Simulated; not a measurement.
Task: The mean radii <r> (bohr) of the occupied orbitals of an atom or ion are listed with their occupations. Method: Dirac Kohn-Sham, PBE, spin-unpolarised, spherical densities, point nucleus; computed with a radial shooting solver on a logarithmic mesh with Libxc functionals.

orbital  occ.      <r>
1s1/2       2  0.01528
2s1/2       2  0.06355
2p1/2       2  0.05196
2p3/2       4  0.06126
3s1/2       2   0.1652
3p1/2       2   0.1559
3p3/2       4   0.1728
3d3/2       4   0.1498
3d5/2       6   0.1549
4s1/2       2   0.3630
4p1/2       2   0.3632
4p3/2       4   0.3983
4d3/2       4   0.4000
4d5/2       6   0.4110
4f5/2       6   0.4149
4f7/2       8   0.4208
5s1/2       2   0.7893
5p1/2       2   0.8349
5p3/2       4   0.9207
5d3/2       4    1.103
5d5/2       6    1.140
6s1/2       2    1.961
6p1/2       2    2.382
6p3/2       3    2.770

Name the element and its charge. Open shells, if any, fill j = l - 1/2 first.

Result: Z = 85, astatine, charge 0: At in [Hg] 6p5. The 1s radius gives Z: for a bare nucleus <r> = (2 gamma + 1)/(2Z) with gamma = sqrt(1 - (Z/c)^2), 0.01511 bohr for Z = 85, and screening makes it slightly larger (0.01528 here). The occupations add up to 85, and the charge is Z minus that.

Cost: the run behind this took 0.25 s of wall time on one thread (processor not recorded).
